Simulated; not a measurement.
The numbers below are computed, except where a source is named.
All-electron atom: Dy III in [Xe] 4f9 5f1 (not the ground configuration). Level of theory: Dirac Kohn-Sham, PBE, spin-unpolarised, spherical densities, finite nucleus; open shells fill j = l - 1/2 first; Fermi nuclear charge, rms radius 5.2218 fm (a radial shooting solver on a logarithmic mesh with Libxc functionals).

Spin-orbit splittings of the eigenvalues, e(l+1/2) - e(l-1/2), with zeta = 2 splitting/(2l+1) and mean radii in bohr:

\begin{tabular}{lrrrrr}
shell & occ. & splitting (eV) & zeta (eV) & <r> j=l-1/2 & <r> j=l+1/2 \\ \hline
2p & 6 & 800.2 & 533.4 & 0.07438 & 0.08144 \\
3p & 6 & 166.1 & 110.8 & 0.2238 & 0.2372 \\
3d & 10 & 36.28 & 14.51 & 0.2097 & 0.2138 \\
4p & 6 & 37.23 & 24.82 & 0.5398 & 0.5701 \\
4d & 10 & 6.762 & 2.705 & 0.6018 & 0.6125 \\
4f & 9 & 0.9437 & 0.2696 & 0.8017 & 0.8137 \\
5p & 6 & 5.147 & 3.431 & 1.419 & 1.509 \\
5f & 1 & 0.009118 & 0.002605 & 5.698 & 5.711 \\
\end{tabular}

Timing: the run behind this took 0.15 s (wall time) on one thread (processor not recorded).
